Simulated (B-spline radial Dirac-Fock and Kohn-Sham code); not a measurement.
## Compton profile of Fr¹¹⁺

System: Fr¹¹⁺, configuration 1s2 2s2 2p6 3s2 3p6 3d10 4s2 4p6 4d10 4f14 5s2 5p6 5d8.

Level of theory: the impulse approximation on configuration-average Dirac-Fock orbitals; a radial B-spline solver. pz is in atomic units of momentum; subshell profiles are per electron, for a selection of subshells; open shells are spread over both j values by their weights.

```
 pz   J total   J 2s1/2   J 5p1/2   J 5d5/2
  0     5.879    0.0289     0.175     0.161
0.3     5.858    0.0289     0.175     0.161
0.4     5.842    0.0289     0.175     0.161
0.5     5.820    0.0289     0.175     0.161
0.6     5.793    0.0289     0.174     0.161
0.8     5.722    0.0289     0.172     0.161
  1     5.625    0.0288     0.169     0.160
1.2     5.500    0.0288     0.163     0.158
1.4     5.345    0.0287     0.155     0.154
1.6     5.161    0.0287     0.144     0.149
1.8     4.951    0.0286     0.132     0.141
  2     4.722    0.0285     0.118     0.131
2.5     4.118    0.0283    0.0813    0.0994
  3     3.566    0.0280    0.0500    0.0662
  4     2.818    0.0274    0.0176    0.0217
  5     2.390    0.0265    0.0120   0.00794
  7     1.717    0.0244   0.00950   0.00609
 10    0.9976    0.0205   0.00212   0.00248
 15    0.4920    0.0136   0.00108  0.000423
 20    0.2795   0.00788  0.000498  0.000381
 30    0.1108   0.00209  6.95e-05  0.000131
 40   0.05265  0.000803  6.21e-05  3.06e-05
 60   0.01712  0.000677  2.45e-05  2.06e-06
100  0.003883  0.000291  2.77e-06    < 1e-6
```

J(0) = 5.879. The 5d5/2 subshell gives the largest part, 13 %.

Mean momentum ⟨p⟩ by subshell (a.u.): 1s1/2 100, 2s1/2 35.7, 2p1/2 46.6, 2p3/2 38.7, 3s1/2 17.9, 3p1/2 21.3, 3p3/2 18.9, 3d3/2 22.7, 3d5/2 22.0, 4s1/2 9.45, 4p1/2 10.6, 4p3/2 9.65, 4d3/2 10.8, 4d5/2 10.5, 4f5/2 11.3, 4f7/2 11.1, 5s1/2 4.54, 5p1/2 4.90, 5p3/2 4.49, 5d3/2 4.59, 5d5/2 4.47.

Values without a named source are computed, but for edge energies of neutral atoms, which are taken from tables.
